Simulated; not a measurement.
Results of a calculation; reference values are marked as such.
All-electron atom: Po VI in [Xe] 4f14 5d10 6s1.

Level of theory: scalar-relativistic Kohn-Sham, r2SCAN, spin-polarised, spherical densities, finite nucleus; open shells are filled with parallel spins first (spin-orbit coupling, left out, can overturn this in heavy ions); meta-GGA in the generalised Kohn-Sham scheme; Fermi nuclear charge, rms radius 5.5628 fm (a radial shooting solver on a logarithmic mesh with Libxc functionals).

Energy parts (eV):
part                       energy
total                  -603622.92
kinetic                 686651.16
electron-nucleus      -1505879.67
Hartree                 226538.21
exchange-correlation    -10932.62

Orbitals (lengths in bohr, moments of r in powers of bohr; <r^-3> diverges for s and p1/2):
orbital  occ.  eigenvalue (eV)      <r>  <r^-3>
1s up       1        -93379.04  0.01554       -
1s down     1        -93379.00  0.01554       -
2s up       1        -16930.64  0.06538       -
2s down     1        -16930.64  0.06538       -
2p up       3        -14451.60  0.05968   32580
2p down     3        -14451.58  0.05968   32580
3s up       1        -4163.450   0.1686       -
3s down     1        -4163.424   0.1686       -
3p up       3        -3454.741   0.1710    7648
3p down     3        -3454.715   0.1710    7648
3d up       5        -2751.381   0.1552   910.8
3d down     5        -2751.358   0.1552   910.8
4s up       1        -1018.053   0.3700       -
4s down     1        -1017.985   0.3700       -
4p up       3        -784.9193   0.3950    1903
4p down     3        -784.8443   0.3949    1903
4d up       5        -520.1913   0.4141   202.3
4d down     5        -520.1050   0.4140   202.3
4f up       7        -230.1354   0.4289   42.07
4f down     7        -230.0476   0.4288   42.08
5s up       1        -229.7155   0.8115       -
5s down     1        -229.5894   0.8113       -
5p up       3        -163.3603   0.9203   372.2
5p down     3        -163.2111   0.9185   372.8
5d up       5         -88.1067    1.147   28.47
5d down     5         -87.5887    1.137   28.95
6s up       1         -66.2589    1.825       -
6s down     0         -63.9606    1.825       -

The highest occupied level is 6s up at -66.259 eV. The density falls to 0.001 e/bohr^3 at r = 3.03 bohr. Summed over all electrons, <r^2> = 32.75 bohr^2, which gives a Langevin (diamagnetic) susceptibility term of -25.9 x 10^-6 cm^3/mol. For comparison, the ionisation energy in NIST's Atomic Spectra Database is 69 eV (theoretical). In exact Kohn-Sham theory the highest level is minus the ionisation energy, but local and semilocal functionals leave it too shallow, through self-interaction and a potential that decays too fast; potentials with the right tail come closer. The electron density at the nucleus is 3.486e+06 e/bohr^3 (large components only). The spin density at the nucleus is 543.1 e/bohr^3 (1s 2.4, 2s 1.1, 3s 0.6, 4s 0.0, 5s 2.8, 6s 536.1). Spin moment in Bohr magnetons: 1.

Time and hardware: the calculation behind this took 0.27 s of wall time on one thread (processor not recorded).
